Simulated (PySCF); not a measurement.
An unknown gives this computed stick spectrum. Theory: TDDFT CAM-B3LYP/def2-SVPD, vertical, gas phase, core orbitals frozen in the response (PySCF). Geometries: PBE0-D3(BJ)/def2-SVP, one conformer each.

| state | λ (nm) | f |
| --- | --- | --- |
| S1 | 285.9 | 0.0000 |
| S2 | 181.9 | 0.0029 |
| S3 | 175.7 | 0.095 |
| S4 | 169.1 | 0.023 |
| S5 | 162.2 | 0.071 |
| S6 | 160.8 | 0.053 |
| S7 | 158.3 | 0.043 |
| S8 | 157.0 | 0.037 |
| S9 | 153.2 | 0.015 |
| S10 | 151.9 | 0.034 |

Question: Which structure fits? All have the formula C4H11NSi.
A. `[H]/N=C\[SiH2]C(C)C`
B. `CN([SiH3])C1CC1`
C. `[SiH3]NCC1CC1`

Answer: A. Its S1, at 4.34 eV, is the lowest among the candidates; the nearest of the others has S1 at 5.96 eV. S1 is HOMO→LUMO (94%). Löwdin shares by element: HOMO nitrogen 48%, carbon 20% or more, silicon 11%, hydrogen 7% or more (atoms not listed hold the other 15%); LUMO nitrogen 35%, carbon 33% or more, silicon 12%, hydrogen 5% or more (atoms not listed hold the other 15%). At the same level the other candidates give, for their lowest levels:
- `CN([SiH3])C1CC1`: 204 nm (f 0.016); 188 nm (f 0.016); 182 nm (f 0.018); 177 nm (f 0.033); 171 nm (f 0.021); T1 5.88 eV; HOMO -7.81, LUMO 1.31 eV
- `[SiH3]NCC1CC1`: 208 nm (f 0.007); 178 nm (f 0.006); 176 nm (f 0.003); 174 nm (f 0.030); 168 nm (f 0.025); T1 5.66 eV; HOMO -8.12, LUMO 1.20 eV

Shape of the structure used: `[H]/[N:6]=[CH:5]\[SiH2:4][CH:2]([CH3:1])[CH3:3]`: C1–C2–Si4–C5 -58°, C2–Si4–C5–N6 113°.
Triplets come from the Tamm–Dancoff approximation.

Without π bonds the low states are Rydberg-like; a valence basis with one diffuse set may place them up to an eV too high.

Timing: 3 timed runs behind this (TDDFT CAM-B3LYP/def2-SVPD; inputs of 17 atoms) took 66 s to 4.5 min of wall time each, on one thread of Intel Xeon at 2.7 GHz (where recorded). Some hosts were shared with other jobs.
